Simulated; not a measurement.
CH4AlFS can be A, `FC[S][AlH2]`, or B, `[F][AlH][CH2]S`.

Gas-phase electronic energies from the program, PBE0-D4/def2-TZVP geometries. CCSD(T)/CBS adds triple-zeta CCSD(T) − MP2 to the extrapolated MP2 energy (def2 sets, frozen cores). DFT in def2-TZVPP. B3LYP here is the variant with VWN-RPA as its local correlation; programs differ in this. One conformer a species, not always the lowest. Close contacts that the SMILES don't draw, and that count in the energies: Al···F 2.00 Å in `FC[S][AlH2]`.

Q: Which is lower in electronic energy at CCSD(T)/CBS, and by how much? (An estimate is asked.)

A: Computed: B, by 150.3 kJ/mol.

Q: Give E(B) − E(A) in kJ/mol with CCSD/def2-TZVPP, B3LYP-D4, CCSD(T)/def2-TZVPP, B3LYP, MP2/def2-TZVPP, PBE-D4, ωB97M-V. (Estimate.)

A: The calculation gave: CCSD/def2-TZVPP -150.2, B3LYP-D4 -147.9, CCSD(T)/def2-TZVPP -146.8, B3LYP -149.8, MP2/def2-TZVPP -155.2, PBE-D4 -139.0, ωB97M-V -142.3. None reverses the order clearly.

Q: Does the order hold for the free energy at 298.15 K (harmonic terms from PBE0-D4)? (An estimate is asked.)

A: The calculation gave: Yes: G(B) − G(A) = -155.6 kJ/mol, for one conformer each. Modes under 60 cm⁻¹, often nearly free rotors, make the harmonic entropy too high.

Largest T1 diagnostic: 0.012.

At CCSD(T), def2-SVP lies +20.6 kJ/mol from the extrapolated value and def2-TZVPP +3.5 kJ/mol. Leaving LDA and LC-ωPBE aside and taking each functional with its dispersion term where it has one, the values, not all of them listed here, spread over 15.6 kJ/mol, from B2PLYP to B97M-V. LDA lies +6.7 kJ/mol from PBE without D4.

Wall times of runs on species here (8 atoms): CCSD(T)/def2-SVP single point (2 runs), 1.1 to 2.7 s each; LC-wPBE/def2-TZVPP single point (2 runs), 1.1 to 3.3 s each; B3LYP-D4/def2-TZVPP single point (2 runs), 1.9 to 6 s each; B97M-V/def2-TZVPP single point (2 runs), 3.5 to 12 s each; PBE0-D4/def2-TZVP relaxation (2 runs), 13 to 22 s each; PBE0-D4/def2-TZVP vibrational analysis (2 runs), 44 s to 2 min each. They ran on 2 threads of AMD EPYC 9R45 or Arm Neoverse V1. The hosts were shared, and the program was a development build.
